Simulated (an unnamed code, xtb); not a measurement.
**Relative energy of two isomers of C3H8GeOS**

We compare a, `C=C[O][GeH2][S]C`, a singlet, with b, `C[O][Ge@@H]1[CH2]C[S]1`, a singlet. Both are isolated molecules in the gas phase, relaxed with PBE0-D3(BJ)/def2-SVP, each in the lowest conformer that the search found.

a (Å):

```
atom    x (Å)    y (Å)    z (Å)
   C   1.2815  -1.8586  -1.6010
   C   0.9940  -0.9684  -0.6497
   C  -1.7835  -0.0822   1.9658
  Ge   0.2319   1.5229   0.2873
   O   0.2989   0.1645  -0.8895
   S  -0.1737   0.7082   2.2979
   H   0.9776  -1.6947  -2.6372
   H   1.8239  -2.7691  -1.3442
   H   1.2922  -1.1345   0.3965
   H  -0.9214   2.3693  -0.2611
   H   1.5896   2.2384   0.3556
   H  -2.5478   0.6619   1.7010
   H  -2.0836  -0.5825   2.8961
   H  -1.7006  -0.8333   1.1684
```

b (Å):

| atom | x (Å) | y (Å) | z (Å) |
| --- | --- | --- | --- |
| C | 0.0305 | -0.0613 | 1.5946 |
| C | 1.4595 | -0.2534 | -1.7212 |
| C | 2.5739 | 0.7456 | -1.3533 |
| Ge | -0.0097 | 0.8471 | -1.0200 |
| O | -0.7588 | 0.3043 | 0.4957 |
| S | 1.6942 | 2.2678 | -0.7509 |
| H | 0.5187 | -1.0441 | 1.4496 |
| H | -0.6188 | -0.1372 | 2.4809 |
| H | 0.8200 | 0.6831 | 1.8081 |
| H | -1.2159 | 1.2646 | -1.8682 |
| H | 1.3686 | -0.4064 | -2.8068 |
| H | 1.5706 | -1.2396 | -1.2470 |
| H | 3.2130 | 1.0133 | -2.2074 |
| H | 3.2241 | 0.3687 | -0.5503 |

Task: Which of the two would you expect CCSD(T)/def2-SVP + ΔMP2/def2-TZVPP electronic energies to favour?

Result: Structure b; the calculation gives E(b) − E(a) = −34.9 kJ/mol.

How the difference moves with the method:

```json
{"level": "PBE0-D3(BJ)/def2-SVP", "geometry": "PBE0-D3(BJ)/def2-SVP", "E(b) − E(a) (kJ/mol)": "−42.1", "departure from the last row (kJ/mol)": "−7.3", "job, with rough time for the two": "optimisation, 2.1 min"}
{"level": "HF/def2-SVP", "geometry": "PBE0-D3(BJ)/def2-SVP", "E(b) − E(a) (kJ/mol)": "−13.5", "departure from the last row (kJ/mol)": "+21.3", "job, with rough time for the two": "part of the CCSD(T) run"}
{"level": "MP2/def2-SVP", "geometry": "PBE0-D3(BJ)/def2-SVP", "E(b) − E(a) (kJ/mol)": "−37.0", "departure from the last row (kJ/mol)": "−2.2", "job, with rough time for the two": "part of the CCSD(T) run"}
{"level": "CCSD(T)/def2-SVP", "geometry": "PBE0-D3(BJ)/def2-SVP", "E(b) − E(a) (kJ/mol)": "−26.9", "departure from the last row (kJ/mol)": "+8.0", "job, with rough time for the two": "single point"}
{"level": "CCSD(T)/def2-SVP + ΔMP2/def2-TZVPP", "geometry": "PBE0-D3(BJ)/def2-SVP", "E(b) − E(a) (kJ/mol)": "−34.9", "departure from the last row (kJ/mol)": "", "job, with rough time for the two": "single point, 91 s"}
```

As drawn, b has 1 C–Ge, 1 C–C, 1 C–H in place of 1 C=C, 1 Ge–H. Structure a has no ring, b a 4-membered ring.

The levels shown agree on the order. The largest departure from CCSD(T)/def2-SVP + ΔMP2/def2-TZVPP is that of HF/def2-SVP, 21.3 kJ/mol. Levels run at GFN2-xTB geometries aren't shown. The last row adds to CCSD(T) the change of the MP2 difference between the two basis sets, here −8.0 kJ/mol.

With thermal terms from frequencies at re-optimised GFN2-xTB minima (ideal gas, soft modes damped towards free rotors, one conformer each, 298.15 K, 1 atm): the zero-point term adds +13.7 kJ/mol; ΔH is −24.0 and ΔG −16.8 kJ/mol.

The correlated steps freeze 18 core orbitals; the filled d shell of Ge is correlated, in a basis made for valence electrons. Mirror images aren't counted in ΔG. Programs: unnamed code, xtb 6.7.1; the last row on 4 threads of Arm Neoverse V1 on a shared host.

Wall times with 14 atoms in the input: unnamed code (10 runs), 0.26 to 67 s each. They ran on 4 threads of Arm Neoverse V1. Each time covers all that its run computed. The machines were shared, so the times are rough. The unnamed code was a development build.
